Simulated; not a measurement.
Consider the formal hydrolysis of a C–C bond: `BCCCCl` + H₂O → `BCCO` + `CCl`.

Isolated molecules relaxed with PBE0-D4/def2-TZVP; ΔE leaves out vibrations. CCSD(T)/CBS adds triple-zeta CCSD(T) − MP2 to the extrapolated MP2 energy (def2 sets, frozen cores). This one scheme is used for every species. DFT in def2-TZVPP. Each species was taken in one conformer, which may not be the lowest.

```csv
species,PBE-D4 energy (Eh)
`BCCCCl`,-603.82925
H₂O,-76.38027
`BCCO`,-180.29759
`CCl`,-499.89267
```

Question: Work out ΔE.

Answer: ΔE = (-180.29759) + (-499.89267) − (-603.82925) − (-76.38027) = 0.01926 Eh = +12.1 kcal/mol. CCSD(T)/CBS gives +14.2 kcal/mol.

Largest T1 diagnostic among the species: 0.010.

In def2-TZVPP, CCSD(T) changes the Hartree–Fock value by +4.6 kcal/mol (the triples alone add +0.6 kcal/mol) and MP2 changes it by +6.6 kcal/mol. The D4 term adds +2.0 kcal/mol with B3LYP and +1.1 kcal/mol with PBE0; it sums over pairs of atoms, weighted by their polarisabilities, and B3LYP, whose exchange is more repulsive, gets the larger term.

B3LYP here is the variant with VWN-RPA as its local correlation; programs differ in this.

Wall times of runs on species here (3 to 13 atoms): PBE0-D4/def2-TZVPP single point (4 runs), 0.2 to 3.3 s each; CCSD(T)/def2-TZVPP single point (4 runs), 0.3 s to 3.1 min each. They ran on 2 to 4 threads of Arm Neoverse V2 or Intel Xeon 6975P-C (where recorded). Some hosts were shared, so the times are rough. The program was a development build.
